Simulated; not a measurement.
Results of a calculation; reference values are marked as such.
All-electron atom: Lr101+ in [He]. Level of theory: Dirac Kohn-Sham, PBE, spin-unpolarised, spherical densities, point nucleus (a radial shooting solver on a logarithmic mesh with Libxc functionals).

Radial electron density D(r) = 4 pi r^2 rho(r):

```
   r/bohr * D(r) (the largest magnitude, 134, reaches the edge; | marks zero)
0.0007009 |         *
0.0007532 |         *
0.0008095 |          *
0.0008769 |           *
0.0009424 |             *
 0.001013 |              *
 0.001088 |               *
  0.00117 |                *
 0.001257 |                  *
 0.001351 |                   *
 0.001452 |                    *
  0.00156 |                      *
 0.001676 |                        *
 0.001802 |                          *
 0.001936 |                           *
 0.002081 |                             *
 0.002236 |                               *
 0.002403 |                                 *
 0.002582 |                                   *
 0.002797 |                                      *
 0.003006 |                                        *
  0.00323 |                                          *
 0.003472 |                                            *
 0.003731 |                                              *
 0.004009 |                                                *
 0.004309 |                                                 *
  0.00463 |                                                   *
 0.004976 |                                                    *
 0.005348 |                                                     *
 0.005747 |                                                      *
 0.006176 |                                                      *
 0.006637 |                                                      *
 0.007132 |                                                      *
 0.007665 |                                                     *
 0.008237 |                                                    *
 0.008923 |                                                  *
 0.009589 |                                                *
  0.01031 |                                             *
  0.01107 |                                           *
   0.0119 |                                       *
  0.01279 |                                    *
  0.01374 |                                *
  0.01477 |                             *
  0.01587 |                         *
  0.01706 |                      *
  0.01833 |                  *
   0.0197 |               *
  0.02117 |            *
  0.02275 |         *
  0.02445 |       *
  0.02628 |     *
  0.02846 |   *
  0.03059 |  *
  0.03287 | *
  0.03533 |*
  0.03796 |*
   0.0408 |*
  0.04384 *
  0.04712 *
```

D(r) has 1 maximum, at r = 0.00643 bohr.

Time and hardware: the run behind this took 0.01 s of wall time on one thread (processor not recorded).
